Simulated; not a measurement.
Values are calculated unless marked as measured or tabulated.
Ra I, 88 electrons, occupied as [Rn] 7s2 (the NIST ground configuration). Code: a radial shooting solver on a logarithmic mesh with Libxc functionals. Model: scalar-relativistic Kohn-Sham, r2SCAN, spin-polarised, spherical densities, finite nucleus; meta-GGA in the generalised Kohn-Sham scheme; Fermi nuclear charge, rms radius 5.7211 fm; hard spherical wall at 10 bohr.

Radial electron density D(r) = 4 pi r^2 rho(r):

| r (bohr) | D(r) (e/bohr) |
|---|---|
| 0.002703 | 59.54 |
| 0.003147 | 69.44 |
| 0.003693 | 80.49 |
| 0.004299 | 91.21 |
| 0.005005 | 101.6 |
| 0.005873 | 111.4 |
| 0.006837 | 118.8 |
| 0.007959 | 123.7 |
| 0.00934 | 125.5 |
| 0.01087 | 124.0 |
| 0.01276 | 119.7 |
| 0.01486 | 114.7 |
| 0.01729 | 111.1 |
| 0.02029 | 111.6 |
| 0.02363 | 118.2 |
| 0.02773 | 131.7 |
| 0.03228 | 148.1 |
| 0.03758 | 163.0 |
| 0.04409 | 170.6 |
| 0.05133 | 166.5 |
| 0.05976 | 153.5 |
| 0.07013 | 139.0 |
| 0.08164 | 134.4 |
| 0.09581 | 143.5 |
| 0.1115 | 157.7 |
| 0.1298 | 162.2 |
| 0.1524 | 146.5 |
| 0.1774 | 119.2 |
| 0.2065 | 98.80 |
| 0.2423 | 98.36 |
| 0.2821 | 110.1 |
| 0.3311 | 113.2 |
| 0.3854 | 96.84 |
| 0.4487 | 70.06 |
| 0.5265 | 47.25 |
| 0.613 | 37.29 |
| 0.7193 | 33.63 |
| 0.8374 | 29.31 |
| 0.9749 | 22.48 |
| 1.144 | 15.36 |
| 1.332 | 10.83 |
| 1.551 | 8.325 |
| 1.82 | 6.487 |
| 2.118 | 4.747 |
| 2.486 | 3.019 |
| 2.894 | 1.810 |
| 3.369 | 1.124 |
| 3.953 | 0.7952 |
| 4.602 | 0.6174 |
| 5.358 | 0.4421 |
| 6.288 | 0.2532 |
| 7.32 | 0.1097 |
| 8.59 | 0.02415 |

D(r) has 4 maxima, at r = 0.00934, 0.0452, 0.126, 0.316 bohr, and minima at 0.0186, 0.0797, 0.224 bohr, inside which lie 1.86, 10.89, 30.06 electrons.

Timing: the calculation behind this needed 0.34 s on one thread (processor not recorded).
